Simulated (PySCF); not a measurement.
## IThN: from structure and modes to constants

Computed with PySCF, B3LYP, basis Th Stuttgart RSC 1997 with ECP60, N def2-SVP, I def2-SVP with ECP28 (scalar-relativistic core potentials, no spin–orbit coupling, density fitting).

The singlet minimum has Cs symmetry. Masses (u): Th 232.03805, N 14.00307, I 126.90447.

```xyz
3
charge 0 multiplicity 1, angstrom
Th   -0.8437    0.0000   -0.5600
N    -2.4416    0.0000    0.2901
I     1.8118    0.0000    0.9918
```

Harmonic wavenumbers (cm⁻¹): 83.4 (a', ×1), 155.1 (a', ×1), 990.0 (a', ×1).

(1) Find the principal moments of inertia and the rotational constants. What kind of rotor is it?

(2) What is the harmonic zero-point energy?

(3) Find the vibrational entropy and heat capacity at 298.15 K.

(4) Give the standard entropy (298.15 K, 1 bar) by its translational, rotational, vibrational and spin parts, and Cp.

## Answers

(1) About the centre of mass I = 29.736, 834.29, 864.03 u Å². With B = 16.8576/I this gives 0.5669, 0.02021, 0.01951 cm⁻¹. The molecule is an asymmetric top with κ = -1.00.

(2) Half the sum of all 3 wavenumbers, 1228/2 = 614 cm⁻¹, which is 7.3 kJ/mol (1 cm⁻¹ = 0.0119627 kJ/mol).

(3) With u = 1.43878 ω/T, each mode gives S = R[u/(eᵘ−1) − ln(1−e⁻ᵘ)] and C = R u² eᵘ/(eᵘ−1)².
| ω (cm⁻¹) | u | S (J/(mol K)) | C (J/(mol K)) |
| --- | --- | --- | --- |
| 83.4 | 0.402 | 15.94 | 8.20 |
| 155.1 | 0.748 | 10.92 | 7.94 |
| 990.0 | 4.778 | 0.41 | 1.62 |
The sums over all modes are S = 27.3 and C = 17.8 J/(mol K); the softest mode gives 58 % of the entropy.

(4) Sackur–Tetrode with M = 372.95 u gives 182.7; rotation with symmetry number 1 gives 118.7; vibration 27.3; spin R ln 1 = 0.0. The total is 328.7 J/(mol K), and Cp = 4 R + 17.8 = 51.0 J/(mol K).

Other isomers or separated fragments may lie lower. No spin–orbit coupling is included, which matters more the heavier the element.

The PySCF run behind this (3 atoms in its input) took 47 s on 4 threads (processor not recorded).
